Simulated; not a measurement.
Gas-phase electronic energies from the program, PBE0-D4/def2-TZVP geometries. CCSD(T)/CBS adds triple-zeta CCSD(T) − MP2 to the extrapolated MP2 energy (def2 sets, frozen cores). Functionals use def2-TZVPP. HSE06 is defined as in plane-wave codes. def2 core potentials past Kr. For Sn outer-core shells are correlated without core-valence functions, which leaves a few kJ/mol of doubt a bond. One conformer a species, not always the lowest.

`O[CH2][SnH3]` + `[CH3][Al]([SiH3])[Cl]` → `[SiH3][Al]([Cl])[SnH3]` + `CCO`  (formal exchange of groups at the Sn–C bond)

Is it downhill or uphill in electronic energy at CCSD(T)/CBS, and by how much? (An estimate is asked.)

The calculation gave: Downhill: ΔE = -48.3 kJ/mol.

What do these levels give: LDA (SPW92), r2SCANh-D4, CAM-B3LYP-D4, BLYP, r2SCAN, HSE06, CAM-B3LYP, CCSD/def2-SVP, MP2/def2-TZVPP, MP2/def2-QZVPP, SCS-MP2/def2-QZVPP, MP2/CBS(def2)? (Best estimate.)

The calculation gave: LDA (SPW92) -54.2, r2SCANh-D4 -48.6, CAM-B3LYP-D4 -46.8, BLYP -43.1, r2SCAN -46.5, HSE06 -54.5, CAM-B3LYP -46.8, CCSD/def2-SVP -63.2, MP2/def2-TZVPP -44.5, MP2/def2-QZVPP -44.5, SCS-MP2/def2-QZVPP -45.7, MP2/CBS(def2) -45.2 kJ/mol.

Largest T1 diagnostic among the species: 0.013.

From PBE to PBE0 (25 % exact exchange), in def2-TZVPP and without D4, ΔE moves by −4.6 kJ/mol. At CCSD(T), def2-SVP lies −14.4 kJ/mol from the extrapolated value and def2-TZVPP +0.7 kJ/mol.

Wall times of runs on species here (9 to 10 atoms): PBE0-D4/def2-TZVPP single point (4 runs), 1.9 to 3.6 s each; B3LYP-D4/def2-TZVPP single point (4 runs), 2.5 to 6 s each; MP2/def2-QZVPP single point (4 runs), 11 to 19 s each; PBE0-D4/def2-TZVP vibrational analysis (4 runs), 63 s to 2.4 min each. They ran on 2 to 4 threads of Intel Xeon at 2.6 GHz (where recorded). Some hosts were shared, so the times are rough. The program was a development build.
